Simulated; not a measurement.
Reactions of FGaH2O2, SMILES `[OH][Ga]([OH])[F]`.

Isolated molecules relaxed with PBE0-D4/def2-TZVP; ΔE leaves out vibrations. CCSD(T)/CBS is the MP2 limit (def2-TZVPP, def2-QZVPP) plus CCSD(T) − MP2 in def2-TZVPP, frozen cores. This one scheme is used for every species. DFT in def2-TZVPP. No spin–orbit coupling; open shells (•) take unrestricted orbitals. For Br, Ga outer-core shells are correlated without core-valence functions, which leaves a few kJ/mol of doubt a bond. Scalar relativity is left out up to krypton. One conformer a species, not always the lowest.

```json
{"reaction": "`[OH][Ga]([OH])[F]` + HBr → `[OH][Ga]([OH])[Br]` + H–F", "B2PLYP (kJ/mol)": "-41", "ωB97M-V (kJ/mol)": "-45", "ωB97X-V (kJ/mol)": "-41", "MP2/CBS(def2) (kJ/mol)": "-55", "CCSD(T)/CBS(def2) (kJ/mol)": "-51"}
{"reaction": "`[OH][Ga]([OH])[F]` + CH₃OH → `C[O][Ga]([OH])[OH]` + H–F", "B2PLYP (kJ/mol)": "33", "ωB97M-V (kJ/mol)": "33", "ωB97X-V (kJ/mol)": "34", "MP2/CBS(def2) (kJ/mol)": "21", "CCSD(T)/CBS(def2) (kJ/mol)": "23"}
{"reaction": "`[OH][Ga]([OH])[F]` → `[OH][Ga][F]`• + `[OH]`•", "B2PLYP (kJ/mol)": "432", "ωB97M-V (kJ/mol)": "436", "ωB97X-V (kJ/mol)": "442", "MP2/CBS(def2) (kJ/mol)": "488", "CCSD(T)/CBS(def2) (kJ/mol)": "458"}
{"reaction": "`[OH][Ga]([OH])[F]` + dimethylamine → `C[N](C)[Ga]([OH])[F]` + H₂O", "B2PLYP (kJ/mol)": "18", "ωB97M-V (kJ/mol)": "14", "ωB97X-V (kJ/mol)": "15", "MP2/CBS(def2) (kJ/mol)": "3", "CCSD(T)/CBS(def2) (kJ/mol)": "5"}
{"reaction": "`[OH][Ga]([OH])[F]` + propane → `C[CH](C)[Ga]([OH])[OH]` + H–F", "B2PLYP (kJ/mol)": "107", "ωB97M-V (kJ/mol)": "98", "ωB97X-V (kJ/mol)": "103", "MP2/CBS(def2) (kJ/mol)": "82", "CCSD(T)/CBS(def2) (kJ/mol)": "84"}
{"reaction": "`[OH][Ga]([OH])[F]` + H–F → `[OH][Ga]([F])[F]` + H₂O", "B2PLYP (kJ/mol)": "-22", "ωB97M-V (kJ/mol)": "-22", "ωB97X-V (kJ/mol)": "-23", "MP2/CBS(def2) (kJ/mol)": "-15", "CCSD(T)/CBS(def2) (kJ/mol)": "-16"}
```

Largest T1 diagnostic: 0.018, for `[OH][Ga][F]`•.

Wall times of runs on species here (2 to 15 atoms): PBE0-D4/def2-TZVPP single point (14 runs), 0.15 to 5.5 s each on 2 to 4 threads, plus one NVIDIA H100 GPU for 2 of the runs; PBE0-D4/def2-TZVP vibrational analysis (11 runs), 0.8 s to 1.8 min each on 2 to 4 threads. They ran on various AMD EPYC and Arm Neoverse processors (where recorded). Some hosts and some GPUs were shared with other jobs. The program was a development build.
